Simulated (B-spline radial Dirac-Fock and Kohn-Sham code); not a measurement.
**Binding energies of Fm⁷⁵⁺**

System: Fm⁷⁵⁺, configuration [Ar] 3d7; nuclear rms radius 5.8852 fm (A = 257).

Input file task.json (cfg lists n, l and occupation; rrms is the nuclear radius in fm):

```json
{"items": [{
  "Z": 100,
  "q": 75,
  "cfg": [[1, 0, 2], [2, 0, 2], [2, 1, 6], [3, 0, 2], [3, 1, 6], [3, 2, 7]],
  "A": 257,
  "rrms": 5.8852,
  "do": ["binding"]
}]}
```

Command: `python xray_run.py task.json out`

Level of theory: Dirac-Fock energy differences between relaxed states, corrected for Breit and QED terms; a radial B-spline solver. Correlation energy is missing from these numbers. Energies are counted from the vacuum level.

All terms are in eV, carry their sign (relaxation lowers the binding energy) and add up to the binding energy; ⟨r⟩ is the mean radius of the orbital in the initial state.

```csv
subshell,−ε (Koopmans),relaxation,Breit,QED,binding energy,⟨r⟩ (bohr)
K (1s),148860.1,-57.12,-641.96,-346.88,147814.2,0.012
L1 (2s),33468.8,-18.05,-84.64,-61.54,33304.6,0.049
L2 (2p1/2),32574.7,-23.10,-138.90,-8.00,32404.7,0.039
L3 (2p3/2),26670.3,-17.02,-68.40,-9.05,26575.8,0.051
M1 (3s),12491.8,-2.72,-20.13,-15.50,12453.5,0.126
M2 (3p1/2),12106.1,-3.49,-32.51,-2.71,12067.4,0.117
M3 (3p3/2),10602.9,-2.35,-15.70,-2.96,10581.9,0.135
"M4,5 (3d)",9903.5,-3.25,-11.35,0.20,9889.1,0.120
```

For the deepest level, K (1s), the Breit terms make up -0.434 % of the binding energy, QED -0.235 % and orbital relaxation -0.039 %.

Spin-orbit splittings: 2p 5828.9 eV, 3p 1485.5 eV.

Going to the tabulated ground configuration of the next ion removes an electron from M4,5 (3d), computed at 9889.1 eV. NIST lists 9770 ± 100 eV as the ionisation energy of this species (theoretical), -119.12 eV from the computed value. Where a p, d or f shell is open in either ion the computed value averages over both j values and all terms, while the table refers to the lowest levels; that difference holds spin-orbit splitting (largest in heavy or highly charged ions), term energies where several electrons share open shells, and correlation, and it can reach 10 % or more.
